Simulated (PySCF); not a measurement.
**NMR parameters of GeH2(nBu)2**

GeH2(nBu)2, C8H20Ge, point group C1.

Geometry:
```csv
atom,x (Å),y (Å),z (Å)
Ge1,0.878,0.004,0.589
H2,0.918,0.030,2.136
H3,2.342,-0.011,0.086
C4,-0.018,1.621,-0.067
C5,0.656,2.917,0.374
C6,-0.003,4.190,-0.157
C7,-1.419,4.423,0.347
H8,-0.052,1.563,-1.169
H9,-1.064,1.580,0.278
H10,0.682,2.962,1.478
H11,1.712,2.906,0.053
H12,0.627,5.053,0.120
H13,-0.003,4.161,-1.262
H14,-1.830,5.370,-0.034
H15,-2.105,3.621,0.034
H16,-1.446,4.469,1.448
C17,-0.041,-1.619,-0.016
C18,0.579,-2.911,0.507
C19,-0.155,-4.184,0.088
C20,-0.150,-4.450,-1.410
H21,-1.097,-1.545,0.300
H22,-0.046,-1.599,-1.118
H23,1.631,-2.977,0.173
H24,0.620,-2.875,1.610
H25,0.303,-5.042,0.610
H26,-1.198,-4.134,0.451
H27,-0.649,-5.401,-1.650
H28,-0.670,-3.657,-1.970
H29,0.880,-4.508,-1.799
```

GIAO calculations in PySCF on the PBE0-D3(BJ)/def2-SVP structure: isolated species, non-relativistic, equivalent atoms averaged; basis pcSseg-1 (pcSseg-2 on Ge).

Question: Give the isotropic shieldings (ppm) with B3LYP, PBE, PBE0.

Answer: 
```csv
atoms,environment,B3LYP,PBE,PBE0
Ge1,"germanium bonded to 2 C, 2 H",1394,1376,1437
C5/C18,"carbon bonded to 2 C, 2 H",147.5,147.9,154.5
C6/C19,"carbon bonded to 2 C, 2 H",149.9,150.5,156.7
C7/C20,"carbon bonded to C, 3 H",165.1,166.3,170.9
C4/C17,"carbon bonded to C, Ge, 2 H",165.4,165.5,172.5
H2/H3,hydrogen on a germanium bonded to 2 C,27.59,27.25,27.42
H10/H11/H23/H24,hydrogen on a carbon bonded to 2 C,29.99,29.73,29.90
H12/H13/H25/H26,hydrogen on a carbon bonded to 2 C,30.01,29.76,29.92
H14/H15/H16/H27/H28/H29,hydrogen on a carbon bonded to C,30.41,30.25,30.32
H8/H9/H21/H22,"hydrogen on a carbon bonded to C, Ge",30.65,30.36,30.56
HOMO–LUMO gap (eV),–,8.39,6.85,8.86
```

Question: And the chemical shifts, against references computed in the same way?

Answer: 
```
                  atoms  nucleus, reference  B3LYP   PBE  PBE0
                 C5/C18            ¹³C, TMS   31.8  32.2  29.9
                 C6/C19            ¹³C, TMS   29.4  29.6  27.7
                 C7/C20            ¹³C, TMS   14.1  13.7  13.5
                 C4/C17            ¹³C, TMS   13.9  14.5  11.9
                  H2/H3             ¹H, TMS   3.80  3.95  3.84
        H10/H11/H23/H24             ¹H, TMS   1.39  1.46  1.36
        H12/H13/H25/H26             ¹H, TMS   1.38  1.44  1.35
H14/H15/H16/H27/H28/H29             ¹H, TMS   0.98  0.95  0.95
          H8/H9/H21/H22             ¹H, TMS   0.73  0.84  0.70
```

Question: Which part of the shielding of Ge1 depends on the functional?

Answer: Diamagnetic: B3LYP 2763, PBE 2763, PBE0 2763 ppm; paramagnetic: B3LYP -1369, PBE -1388, PBE0 -1327 ppm. The diamagnetic part, set mainly by inner electrons, hardly moves; the paramagnetic part goes with low-lying magnetically allowed excitations and carries the spread.

Relativistic effects, spin–orbit coupling among them, are left out; they matter for Ge and for the light atoms bonded to it.

Wall times with 29 atoms in the input: B3LYP/pcSseg-1 Ge:pcSseg-2 NMR shielding, 92 s; PBE/pcSseg-1 Ge:pcSseg-2 NMR shielding, 95 s; PBE0/pcSseg-1 Ge:pcSseg-2 NMR shielding, 2.3 min. They ran on 2 threads of Intel Xeon Platinum 8375C. Each time covers all that its run computed. The hosts were shared with other jobs, which can slow a run.
